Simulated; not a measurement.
Input (MP2/def2-TZVP):

Input:
```yaml
crystal:
  periodic: [false, false, false]
  atoms:
    - {symbol: Bi, position_ang: [-0.12178988, -0.08764525, 0.18832819]}
    - {symbol: F, position_ang: [-0.32495132, 1.62226459, -0.87482024]}
    - {symbol: F, position_ang: [1.44812468, -0.81398062, -0.86198414]}
basis:
  gaussian:
    orbitals: def2-TZVP
magnetization: {spin_polarized: true, initial_magnetization: 1}
correlation: {method: mp2, electrons: outside_noble_gas}
relax: {f_tol: 0.003, max_steps: 100}
```

End of the output:

```
11 core orbitals not correlated, not the lowest: weight in the atoms' cores, before any rotation towards them, 0.791 or more for the frozen orbitals, at most 0.204 for the correlated occupied ones
reference -11226.49840302 eV, -412.5662067170 hartree; 10, 9 occupied and 91, 92 virtual orbitals, 953 factors
densities: 0.39 GiB planned
second order -16.38935257 eV of doubles, -0.00000000 eV of singles
the calculation of the forces begins
relax step   2: F+E_penalty+E_count = -11242.88775559 eV  Δ(F+E_penalty+E_count) = -2.788e-3 eV  max|allowed force component| = 3.966e-2 eV/Å  Δτ_max = 0.0143 Å  (33 SCF iters, accepted)
these checks for a lower state are left out or cut short: starts, cluster_reference, orbital_swaps, neighbouring_geometries, increment
integrals: 0.08 GiB planned
953 factors; integrals over basis functions are off by at most 2.5e-4 eV
mean field: 0.38 GiB planned
mean field -11226.49681240 eV, -412.5661482628 hartree, gradient 5.2e-6 eV, S^2 0.760381; 0 other end points of the search recorded, 0 dependent functions left out
11 core orbitals not correlated, not the lowest: weight in the atoms' cores, before any rotation towards them, 0.791 or more for the frozen orbitals, at most 0.204 for the correlated occupied ones
reference -11226.49681240 eV, -412.5661482628 hartree; 10, 9 occupied and 91, 92 virtual orbitals, 953 factors
densities: 0.39 GiB planned
second order -16.39099561 eV of doubles, -0.00000000 eV of singles
the calculation of the forces begins
relax step   3: F+E_penalty+E_count = -11242.88780801 eV  Δ(F+E_penalty+E_count) = -5.242e-5 eV  max|allowed force component| = 5.769e-3 eV/Å  Δτ_max = 0.0027 Å  (34 SCF iters, accepted)
these checks for a lower state are left out or cut short: starts, cluster_reference, orbital_swaps, neighbouring_geometries, increment
integrals: 0.08 GiB planned
953 factors; integrals over basis functions are off by at most 2.5e-4 eV
mean field: 0.38 GiB planned
mean field evaluation 32: about -11226.4968 eV, gradient 4.4e-2 eV
mean field -11226.49676886 eV, -412.5661466626 hartree, gradient 2.7e-6 eV, S^2 0.760383; 0 other end points of the search recorded, 0 dependent functions left out
11 core orbitals not correlated, not the lowest: weight in the atoms' cores, before any rotation towards them, 0.791 or more for the frozen orbitals, at most 0.204 for the correlated occupied ones
reference -11226.49676886 eV, -412.5661466626 hartree; 10, 9 occupied and 91, 92 virtual orbitals, 953 factors
densities: 0.39 GiB planned
second order -16.39104401 eV of doubles, -0.00000000 eV of singles
the calculation of the forces begins
relax step   4: F+E_penalty+E_count = -11242.88781287 eV  Δ(F+E_penalty+E_count) = -4.860e-6 eV  max|allowed force component| = 1.765e-5 eV/Å  Δτ_max = 0.0011 Å  (30 SCF iters, accepted)
these checks for a lower state are left out or cut short: cluster_reference
integrals: 0.08 GiB planned
953 factors; integrals over basis functions are off by at most 2.5e-4 eV
mean field: 0.38 GiB planned
mean field -11226.49676886 eV, -412.5661466626 hartree, gradient 2.7e-6 eV, S^2 0.760383; 1 other end points of the search recorded, 0 dependent functions left out
11 core orbitals not correlated, not the lowest: weight in the atoms' cores, before any rotation towards them, 0.791 or more for the frozen orbitals, at most 0.204 for the correlated occupied ones
reference -11226.49676886 eV, -412.5661466626 hartree; 10, 9 occupied and 91, 92 virtual orbitals, 953 factors
densities: 0.39 GiB planned
second order -16.39104401 eV of doubles, -0.00000000 eV of singles
the calculation of the forces begins
Total energy: -11242.88781287 eV, -413.1685064198 hartree
Atom 0 at    -0.121718    -0.087593     0.188216 Å, force    -0.000011    -0.000008     0.000018 eV/Å
Atom 1 at    -0.316093     1.610017    -0.874700 Å, force     0.000007     0.000002    -0.000009 eV/Å
Atom 2 at     1.439194    -0.801785    -0.861993 Å, force     0.000005     0.000006    -0.000009 eV/Å
Dipole moment:    -0.463511    -0.333562     0.716744 e Å
Checks for a lower state left out: cluster_reference
```
